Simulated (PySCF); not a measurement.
Computed with PBE-D3(BJ)/def2-TZVP // B3LYP-D3(BJ)/def2-SVP in PySCF. Isolated molecules, 0 K electronic values unless said otherwise. One relaxed conformer stands for a flexible species; it need not be the lowest. Delta-SCF ions had no search for a lower state. Excitations are Tamm–Dancoff values on a coarser integration grid. The basis has no diffuse functions, so Rydberg states are missing or too high.

Reference species (SMILES): `Bc1ccoc1F` (neutral, multiplicity 1).

```
Item                                          Result
-------------------------------------------  -------
vertical ionisation energy (Delta-SCF)       9.11 eV
brightest of the four lowest singlets (TDA)  5.89 eV
```

Changed species: `Bc1cc(F)co1`.

### Question
Give the shifts of the vertical ionisation energy (Delta-SCF) and brightest of the four lowest singlets (TDA).

### Answer
the vertical ionisation energy (Delta-SCF) increases by 0.21 eV, to 9.32 eV; the brightest of the four lowest singlets (TDA) falls by 0.57 eV, to 5.32 eV.
